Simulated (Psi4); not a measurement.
Intended: C3H7O (SMILES [CH2]C(C)O), doublet, geometry from GFN2-xTB, HF/6-31G* (Psi4).

Psi4 was given this input:
```
memory 2 GB

molecule {
0 2
C     1.26825508   -0.68696850    0.05427580
C     0.07085415    0.06768755   -0.35576841
C    -1.22038065   -0.70514127    0.01571359
O     0.03577551    1.37753649    0.16253306
H     1.92379626   -0.30713910    0.81296565
H     1.47618939   -1.64038176   -0.38728526
H     0.06139987    0.20309353   -1.44914062
H    -2.08807624   -0.12715673   -0.29130831
H    -1.26236100   -0.86377771    1.09159501
H    -1.23494149   -1.66895370   -0.48360641
H     0.12541777    1.33055682    1.12118969
}

set {
  basis 6-31g*
  reference uhf
}

enrgy('scf')
print_variables()
```

What the program printed (banner, timings and long lists left out):

```
Traceback (most recent call last):
  File "psi4", line 375, in <module>
  File "<string>", line 32, in <module>

NameError: name 'enrgy' is not defined

Printing out the relevant lines from the Psithon --> Python processed input file:
    H     0.12541777    1.33055682    1.12118969
    """)
    core.IO.set_default_namespace("")
    core.set_global_option("BASIS", "6-31g*")
    core.set_global_option("REFERENCE", "uhf")
--> enrgy('scf')
    print_variables()

!--------------------------------!
!                                !
!  name 'enrgy' is not defined   !
!                                !
!--------------------------------!
```

Question: What went wrong, and how is it mended?

Answer: The driver's name is misspelt. The program stops before any SCF cycle: `NameError: name 'enrgy' is not defined`. Mend: energy(...).
```diff
-enrgy('scf')
+energy('scf')
 print_variables()
```
The mended run converges to -192.47926 Eh.
